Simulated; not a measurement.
Isoelectronic series with 10 electrons, each ion in its NIST ground configuration. Method: Dirac Kohn-Sham, PBE, spin-unpolarised, spherical densities, finite nucleus; Fermi nuclear charge, rms radius of each element as measured or else 0.836 A^(1/3) + 0.57 fm; computed with a radial shooting solver on a logarithmic mesh with Libxc functionals. Total energies (hartree) and mean radii <r> (bohr):

| ion | configuration | E (hartree) | 2p3/2 | 2p1/2 |
|---|---|---|---|---|
| Dy56+ | [Ne] | -8606.5390 | 0.07964 | 0.07292 |
| Lu61+ | [Ne] | -10104.9831 | 0.07341 | 0.06616 |
| Os66+ | [Ne] | -11752.5785 | 0.06804 | 0.06021 |
| Tl71+ | [Ne] | -13560.3505 | 0.06335 | 0.05493 |
| Rn76+ | [Ne] | -15541.4614 | 0.05922 | 0.05018 |
| Pa81+ | [Ne] | -17713.3000 | 0.05556 | 0.04586 |
| Cm86+ | [Ne] | -20095.7429 | 0.05227 | 0.04189 |
| Md91+ | [Ne] | -22715.4820 | 0.04931 | 0.03820 |
| Sg96+ | [Ne] | -25605.9643 | 0.04663 | 0.03473 |

Timing: 9 timed runs behind this needed 0.03 to 0.04 s of wall time each (median 0.04 s), on one thread (processor not recorded).
